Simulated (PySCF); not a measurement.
An unknown is described by computed data only.

Formula: C3H9NSi.

| Quantity | Value |
| --- | --- |
| UV, first state | lowest singlet excitation: 5.84 eV (212 nm, f = 0.005) [TDDFT CAM-B3LYP/def2-SVPD] |
| NMR, other nuclei | isotropic shieldings of nuclei other than C and H, by class: 246 (1 N), 417 (1 Si) ppm [GIAO PBE0/pcSseg-1] |
| Triplet | lowest triplet excitation (Tamm–Dancoff): 5.61 eV [TDA CAM-B3LYP/def2-SVPD] |
| Rotational structure | rotational constants A, B, C: 8.829, 2.422, 2.251 GHz [GFN2-xTB] |
| Dipole | 0.99 D [CAM-B3LYP/def2-SVPD] |
| 1H NMR | chemical shifts (computed TMS as zero) by class: 4.48 (3 H), 2.53 (1 H), 0.48 (2 H), 0.47 (2 H), 0.32 (1 H) ppm [GIAO PBE0/pcSseg-1] |
| Polarisability | 67.4 au [CAM-B3LYP/def2-SVPD] |
| 13C NMR | chemical shifts (computed TMS as zero) by class: 30.0 (1 C), 6.2 (2 C) ppm [GIAO PBE0/pcSseg-1] |

Electronic properties: PySCF, gas phase, density fitting. Levels stand in brackets. Isolated species at its GFN2-xTB geometry (one conformer only). NMR values are class means; diastereotopic atoms form classes of their own.

Question: Give a SMILES that accounts for the data.

Answer: Numbering: `[SiH3:1][NH:2][CH:3]1[CH2:4][CH2:5]1`. Its formula, C3H9NSi, gives 1 degree of unsaturation: 1 ring and 0 π bonds in the structure found. 3 carbons fall into 2 classes; from least to most shielded: ring sp3 carbon bound to nitrogen [C3] (30.0 ppm), three-membered-ring carbon [C4/C5] (6.2 ppm, 2 C, up to 2.9 ppm apart in this geometry). Hydrogen classes from least to most shielded: 3 H on an SiH3 silicon, Si1 (4.48 ppm), 1 H on an sp3 carbon bound to nitrogen, C3 (2.53 ppm), 2 H on 2 three-membered-ring carbons, C4/C5 (0.48 ppm, a mean of values up to 0.7 ppm apart in this geometry), 2 H on 2 three-membered-ring carbons, C4/C5 (0.47 ppm), 1 H on a silicon-bound nitrogen, N2 (0.32 ppm). The other shieldings belong to: 246 ppm, silicon-bound nitrogen [N2]; 417 ppm, SiH3 silicon [Si1]. The optimised geometry has point group C1 and is an asymmetric top. Structure: `[SiH3]NC1CC1`. Computed isomers that give other values at the same levels: `C/C=N\[SiH2]C` (13C chemical shifts (computed TMS as zero) by class: 177.2 (1 C), 29.4 (1 C), -3.5 (1 C) ppm); `C/C=N/[SiH2]C` (13C chemical shifts (computed TMS as zero) by class: 176.6 (1 C), 33.4 (1 C), -2.9 (1 C) ppm); `C1CN[SiH2]C1` (13C chemical shifts (computed TMS as zero) by class: 50.8 (1 C), 29.2 (1 C), 10.6 (1 C) ppm). The assignments are read from this structure; whether some other isomer fits the data as well wasn't checked.

The values belong to the conformer `[SiH3:1][NH:2][CH:3]1[CH2:4][CH2:5]1`: Si1–N2–C3–C4 65°.

Wall times with 14 atoms in the input: PBE0/pcSseg-1 NMR shielding (4 runs), 11 to 24 s each; TDDFT CAM-B3LYP/def2-SVPD, 20 s. They ran on one thread of Arm Neoverse N1 or Arm Neoverse V2 (where recorded). This isn't a like-for-like benchmark. Some hosts were shared, so the times are rough.
